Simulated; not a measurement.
C₈H₉, charge +1, singlet, geometry from GFN2-xTB (a state made from the parent by changing its charge); the program with R2SCAN/STO-3G.

The input:
Input:
```yaml
crystal:
  periodic: [false, false, false]
  atoms:
    - {symbol: C, position_ang: [2.55823815, -0.82392382, 0.26936967]}
    - {symbol: C, position_ang: [1.22462785, -0.19824241, 0.06927179]}
    - {symbol: C, position_ang: [1.21586897, 1.17267836, -0.33774433]}
    - {symbol: C, position_ang: [-0.03220775, 1.57028494, -0.46734828]}
    - {symbol: C, position_ang: [-1.26294586, 1.12002317, -0.34365766]}
    - {symbol: C, position_ang: [-1.21556843, -0.24940498, 0.06536973]}
    - {symbol: C, position_ang: [-2.52209614, -0.93359853, 0.25214904]}
    - {symbol: C, position_ang: [0.01747502, -0.85348942, 0.25478576]}
    - {symbol: H, position_ang: [3.15353020, -0.77018236, -0.64108426]}
    - {symbol: H, position_ang: [3.11122387, -0.31150973, 1.05583863]}
    - {symbol: H, position_ang: [2.44467014, -1.86792137, 0.54928201]}
    - {symbol: H, position_ang: [2.12990282, 1.71614759, -0.48937936]}
    - {symbol: H, position_ang: [-2.19833044, 1.62320590, -0.50389399]}
    - {symbol: H, position_ang: [-2.36723485, -1.94282864, 0.62452369]}
    - {symbol: H, position_ang: [-3.14869236, -0.39299632, 0.95983261]}
    - {symbol: H, position_ang: [-3.06406182, -0.99140305, -0.69138899]}
    - {symbol: H, position_ang: [0.03864135, -1.88847572, 0.56309524]}
basis:
  gaussian:
    orbitals: STO-3G
hamiltonian:
  xc: r2scan
total_charge: 1
```

Output, abridged:

```
Functional definition: r2SCAN
692 factors; integrals over basis functions are off by at most 5.0e-5 eV
mean field evaluation 1: about -8326.0092 eV, gradient 2.0e1 eV
mean field evaluation 2: about -8295.1805 eV, gradient 7.4e1 eV
mean field evaluation 4: about -8327.3382 eV, gradient 5.4e0 eV
mean field evaluation 8: about -8327.2027 eV, gradient 3.9e-1 eV
mean field evaluation 16: about -8327.2033 eV, gradient 8.0e-5 eV
mean field -8327.20330393 eV, -306.0190770382 hartree, gradient 8.0e-5 eV, S^2 0.000000; 0 other end points of the search recorded, 0 dependent functions left out
reference -8327.20331144 eV, -306.0190773144 hartree; 28, 28 occupied and 21, 21 virtual orbitals, 692 factors
Total energy: -8327.20331144 eV, -306.0190773144 hartree
```
